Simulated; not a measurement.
Energy profile

The step: CH₅BO ([BH2][O][CH3]) + NH₃ → BNH₄ ([BH2][NH2]) + CH₄O ([CH3][OH]); bonds formed: O2–H6; dative contacts that become bonds: B1–N7; bonds broken: B1–O2, H6–N7 (atoms numbered as in the saddle structure below).

B1  (-0.690, -0.252, 0.748)
O2  (0.643, 0.487, 0.264)
C3  (0.559, 1.425, -0.789)
H4  (-0.816, -0.110, 1.936)
H5  (-1.615, 0.096, 0.054)
H6  (0.777, -0.647, -0.006)
N7  (-0.088, -1.631, 0.322)
H8  (0.056, 2.323, -0.428)
H9  (1.569, 1.687, -1.112)
H10  (-0.008, 1.026, -1.637)
H11  (0.176, -2.268, 1.060)
H12  (-0.564, -2.136, -0.411)
(Å)

Electronic energies by CCSD(T) at an estimated basis limit (MP2 extrapolated from triple and quadruple zeta, plus CCSD(T) − MP2 in triple zeta), on PBE0-D4/def2-TZVP structures; CH8BNO, closed shell; no counterpoise correction. Basis: def2-TZVPP and def2-QZVPP; cores frozen in the correlated methods. Extrapolation: Hartree–Fock as exp(−7.88 √X), correlation as X^−2.97.

(1) Give the profile in kcal/mol, counted from the separated reactants. (An estimate is asked for; the value comes from the calculation.)

T1 diagnostic: at most 0.014.

Results:

(1) By the calculation:
| point | kcal/mol |
| --- | --- |
| separated: CH5BO (linked as [BH2][O][CH3]; B1, O2, C3, H4, H5, H8, H9, H10; singlet) + NH3 (H6, N7, H11, H12; singlet) | 0.00 |
| start structure | -11.02 |
| saddle | 12.44 |
| end structure | -3.09 |
| separated: BNH4 (linked as [BH2][NH2]; B1, H4, H5, N7, H11, H12; singlet) + CH4O (linked as [CH3][OH]; O2, C3, H6, H8, H9, H10; singlet) | 1.67 |

For scale, one of the runs: CCSD(T)/def2-TZVPP, 236 basis functions, launched by `dft run in.yaml --threads 4 --pin off --events-out ev --progress --plain --max-ram 9574MiB`. The run took 83 s on 4 CPU threads of an Arm Neoverse V1 (shared host), with 4.6 GiB of host memory at its peak.
